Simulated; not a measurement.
The titanium ion Ti+, 21 electrons, occupied as [Ar] 3d2 4s0.5 4d0.5 (fractional occupations, a model configuration).

Calculated with a radial shooting solver on a logarithmic mesh with Libxc functionals: scalar-relativistic Kohn-Sham, PBEsol, spin-polarised, spherical densities, point nucleus; open shells are filled with parallel spins first.

Energy parts (hartree):
| part | energy |
|---|---|
| total | -852.22870 |
| kinetic | 859.31574 |
| electron-nucleus | -2020.55783 |
| Hartree | 349.79182 |
| exchange-correlation | -40.77843 |

Orbitals (lengths in bohr, moments of r in powers of bohr):
| orbital | occ. | eigenvalue (hartree) | <r^4> |
|---|---|---|---|
| 1s up | 1 | -179.0397 | 0.0001095 |
| 1s down | 1 | -179.0395 | 0.0001095 |
| 2s up | 1 | -20.03910 | 0.02765 |
| 2s down | 1 | -20.01650 | 0.02753 |
| 2p up | 3 | -16.64511 | 0.02229 |
| 2p down | 3 | -16.62755 | 0.02217 |
| 3s up | 1 | -2.65460 | 2.236 |
| 3s down | 1 | -2.58493 | 2.228 |
| 3p up | 3 | -1.78501 | 3.388 |
| 3p down | 3 | -1.71474 | 3.374 |
| 3d up | 2 | -0.50664 | 19.50 |
| 4s up | 0.5 | -0.43820 | 182.0 |
| 3d down | 0 | -0.43416 | 18.51 |
| 4p up | 0 | -0.29006 | 437.5 |
| 5s up | 0 | -0.15124 | 4667 |
| 4d up | 0.5 | -0.12921 | 3324 |

The highest occupied level is 4d up at -3.516 eV. The configuration is held as typed, so some empty levels lie below it. Summed over all electrons, <r^2> = 45.72 bohr^2, which gives a Langevin (diamagnetic) susceptibility term of -36.2 x 10^-6 cm^3/mol. The density falls to 0.001 e/bohr^3 at r = 3.99 bohr. Spin moment in Bohr magnetons: 3.

Run on one thread of a shared host, so times are rough (Arm Neoverse V2): 0.18 s of CPU time, 0.18 s wall, 15 iterations on 2602 mesh points.
